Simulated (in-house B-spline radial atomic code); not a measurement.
Ionisation energies along the 71-electron series, configuration [Xe] 4f14 5d3, as differences of self-consistent energies. Dirac energy differences include first-order Breit, QED and recoil terms. NIST's values go from ground level to ground level; the uncertainty of those that are theory runs from under 0.1 % in few-electron ions to several per cent in heavy many-electron ones. Computed with an all-electron radial atomic-structure program (B-spline basis): Dirac-Hartree-Fock, average of the configuration, finite nuclei.

```json
{"ion": "Tl10+", "configuration after": "[Xe] 4f14 5d2", "ionisation energy (eV)": "174.9", "IE/(q+1)² (eV)": "1.4454", "Breit and QED recoil part (eV)": "-0.026888", "tabulated value (eV)": "177", "computed minus tabulated (eV)": "-2.1"}
{"ion": "Pb11+", "configuration after": "[Xe] 4f14 5d2", "ionisation energy (eV)": "200.1", "IE/(q+1)² (eV)": "1.3898", "Breit and QED recoil part (eV)": "-0.037045", "tabulated value (eV)": "203", "computed minus tabulated (eV)": "-2.9"}
{"ion": "Bi12+", "configuration after": "[Xe] 4f14 5d2", "ionisation energy (eV)": "226.6", "IE/(q+1)² (eV)": "1.3409", "Breit and QED recoil part (eV)": "-0.048399", "tabulated value (eV)": "229", "computed minus tabulated (eV)": "-2.4"}
{"ion": "Po13+", "configuration after": "[Xe] 4f14 5d2", "ionisation energy (eV)": "254.3", "IE/(q+1)² (eV)": "1.2977", "Breit and QED recoil part (eV)": "-0.060963", "tabulated value (eV)": "257", "computed minus tabulated (eV)": "-2.7"}
{"ion": "At14+", "configuration after": "[Xe] 4f14 5d2", "ionisation energy (eV)": "283.3", "IE/(q+1)² (eV)": "1.2591", "Breit and QED recoil part (eV)": "-0.074764", "tabulated value (eV)": "287", "computed minus tabulated (eV)": "-3.7"}
{"ion": "Rn15+", "configuration after": "[Xe] 4f14 5d2", "ionisation energy (eV)": "313.5", "IE/(q+1)² (eV)": "1.2246", "Breit and QED recoil part (eV)": "-0.089834", "tabulated value (eV)": "317", "computed minus tabulated (eV)": "-3.5"}
{"ion": "Fr16+", "configuration after": "[Xe] 4f14 5d2", "ionisation energy (eV)": "344.9", "IE/(q+1)² (eV)": "1.1934", "Breit and QED recoil part (eV)": "-0.1062", "tabulated value (eV)": "349", "computed minus tabulated (eV)": "-4.1"}
{"ion": "Ra17+", "configuration after": "[Xe] 4f14 5d2", "ionisation energy (eV)": "377.5", "IE/(q+1)² (eV)": "1.165", "Breit and QED recoil part (eV)": "-0.1239", "tabulated value (eV)": "382", "computed minus tabulated (eV)": "-4.5"}
{"ion": "Ac18+", "configuration after": "[Xe] 4f14 5d2", "ionisation energy (eV)": "411.3", "IE/(q+1)² (eV)": "1.1392", "Breit and QED recoil part (eV)": "-0.14295", "tabulated value (eV)": "416", "computed minus tabulated (eV)": "-4.7"}
{"ion": "Th19+", "configuration after": "[Xe] 4f14 5d2", "ionisation energy (eV)": "446.2", "IE/(q+1)² (eV)": "1.1156", "Breit and QED recoil part (eV)": "-0.16341", "tabulated value (eV)": "451", "computed minus tabulated (eV)": "-4.8"}
```

Where a p, d or f electron is removed, the computed value is a mean over both j, so part of the spin-orbit splitting enters the gap to the tabulated one, beside averaging over terms, missing correlation and the tabulated value's own uncertainty.

Run times: 20 timed runs behind this took 0.82 to 2.2 s of wall time each (median 1.3 s), on one thread (processor not recorded).
